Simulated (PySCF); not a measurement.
Match each property card to its molecule.

Structures:
1. `C[C@@H](F)O[C@H](F)C(F)F`
2. `C#Cc1ccpcc1`
3. `C#CCS`
4. `C[S][GeH2][CH]1CC1`
5. `[H][Si](C)(C)N=C=O`
6. `CC1=CC(S)=C(C)C=C1`

Card P (geometry GFN2-xTB):
- Rotational constants A, B, C: 2.882, 0.886, 0.799 GHz
- Static isotropic polarisability (PBE0/def2-SVPD): 58.3 au
- Dipole moment (PBE0/def2-SVPD): 2.59 D
- HOMO energy (PBE0/def2-SVPD): -9.66 eV
- Lowest triplet excitation (Tamm–Dancoff) (TDA PBE0/def2-SVPD): 8.72 eV
- Point group: C1
- Isotropic shieldings of nuclei other than C and H, by class (GIAO PBE0/pcSseg-1): 187 (1 O), 321 (1 F), 323 (1 F), 331 (1 F), 347 (1 F) ppm

Card Q (geometry PBE0-D3(BJ)/def2-SVP):
- Rotational constants A, B, C: 3.204, 1.266, 0.988 GHz
- Static isotropic polarisability (B3LYP/def2-SVPD): 100.2 au
- Dipole moment (B3LYP/def2-SVPD): 2.16 D
- 13C chemical shifts (computed TMS as zero) by class (GIAO HF/pcSseg-1): 12.4 (1 C), -1.1 (2 C), -10.9 (1 C) ppm
- Strongest line among the 10 lowest singlet transitions (TDDFT B3LYP/def2-SVPD): S9 at 7.01 eV (177 nm, f = 0.115)
- Point group: C1

Card R (geometry PBE0-D3(BJ)/def2-SVP):
- Rotational constants A, B, C: 5.223, 1.492, 1.257 GHz
- Static isotropic polarisability (B3LYP/def2-SVPD): 73.4 au
- Dipole moment (B3LYP/def2-SVPD): 3.10 D
- Isotropic shieldings of nuclei other than C and H, by class (GIAO B3LYP/pcSseg-1): 218 (1 N), 195 (1 O), 362 (1 Si) ppm
- Lowest triplet excitation (Tamm–Dancoff) (TDA B3LYP/def2-SVPD): 6.56 eV
- 13C chemical shifts (computed TMS as zero) by class (GIAO B3LYP/pcSseg-1): 125.4 (1 C), 0.4 (2 C) ppm

Card S (geometry PBE0-D3(BJ)/def2-SVP):
- Rotational constants A, B, C: 22.294, 3.094, 2.765 GHz
- Static isotropic polarisability (B3LYP/def2-SVPD): 57.8 au
- HOMO energy (B3LYP/def2-SVPD): -6.85 eV
- Lowest triplet excitation (Tamm–Dancoff) (TDA B3LYP/def2-SVPD): 4.80 eV
- Point group: Cs

Card T (geometry PBE0-D3(BJ)/def2-SVP):
- Rotational constants A, B, C: 2.210, 1.073, 0.730 GHz
- Static isotropic polarisability (B3LYP/def2-SVPD): 118.4 au
- Dipole moment (B3LYP/def2-SVPD): 1.29 D
- Lowest singlet excitation (TDDFT B3LYP/def2-SVPD): 4.81 eV (258 nm, f = 0.008)
- HOMO energy (B3LYP/def2-SVPD): -6.21 eV

Card U (geometry GFN2-xTB):
* Rotational constants A, B, C: 5.150, 1.146, 0.937 GHz
* Static isotropic polarisability (PBE0/def2-SVPD): 109.1 au
* Lowest triplet excitation (Tamm–Dancoff) (TDA PBE0/def2-SVPD): 2.79 eV
* Strongest line among the 8 lowest singlet transitions (TDDFT PBE0/def2-SVPD): S1 at 4.55 eV (273 nm, f = 0.408)
* Point group: C2v
* Isotropic shieldings of nuclei other than C and H, by class (GIAO PBE0/pcSseg-1): 81 (1 P) ppm

All species are isolated and taken at one optimised geometry, non-relativistic unless stated. Electronic properties by PySCF. NMR classes are plain means over equivalent atoms (diastereotopic ones count apart unless rotation or inversion swaps them), as if these changed places fast.

Which card belongs to which structure?

P = 1, Q = 4, R = 5, S = 3, T = 6, U = 2. What ties each card to its structure:
- 1 (card P), C4H6F4O, monoisotopic mass 146.0 u, 9 heavy atoms: an asymmetric top with C = 0.799 GHz; polarisability 58.3 au for 74 electrons; dipole 2.59 D.
- 2 (card U), C7H5P, monoisotopic mass 120.0 u, 8 heavy atoms: point group C2v; an asymmetric top with C = 0.937 GHz; polarisability 109.1 au for 62 electrons.
- 3 (card S), C3H4S, monoisotopic mass 72.0 u, 4 heavy atoms: an asymmetric top with C = 2.765 GHz, the highest such constant on the cards; polarisability 57.8 au for 38 electrons.
- 4 (card Q), C4H10GeS, monoisotopic mass 164.0 u, 6 heavy atoms: 4 C in 3 classes; the least shielded carbon (12.4 ppm) is an S-methyl carbon; an asymmetric top with C = 0.988 GHz; polarisability 100.2 au for 82 electrons; dipole 2.16 D. NMR values of atoms bound to Ge lack the spin–orbit term that these neighbours bring.
- 5 (card R), C3H7NOSi, monoisotopic mass 101.0 u, 6 heavy atoms: 3 C in 2 classes; the least shielded carbon (125.4 ppm) is a carbon bonded to N and O; an asymmetric top with C = 1.257 GHz; polarisability 73.4 au for 54 electrons; dipole 3.10 D.
- 6 (card T), C8H10S, monoisotopic mass 138.1 u, 9 heavy atoms: an asymmetric top with C = 0.730 GHz, the lowest such constant on the cards; polarisability 118.4 au for 74 electrons; dipole 1.29 D.

Wall times: B3LYP/pcSseg-1 NMR shielding (13 atoms), 11 s; HF/pcSseg-1 NMR shielding (16 atoms), 26 s; PBE0/pcSseg-1 NMR shielding (2 runs, 13 to 15 atoms), 31 to 71 s each; TDDFT B3LYP/def2-SVPD (4 runs, 8 to 19 atoms), 54 s to 3 min each; TDDFT PBE0/def2-SVPD (2 runs, 13 to 15 atoms), 37 s to 2.1 min each; PBE0-D3(BJ)/def2-SVP geometry optimisation (4 runs, 8 to 19 atoms), 25 s to 2.7 min each. They ran on one thread of various Arm Neoverse and Intel Xeon processors (where recorded). This isn't a like-for-like benchmark. Some hosts were shared with other jobs.
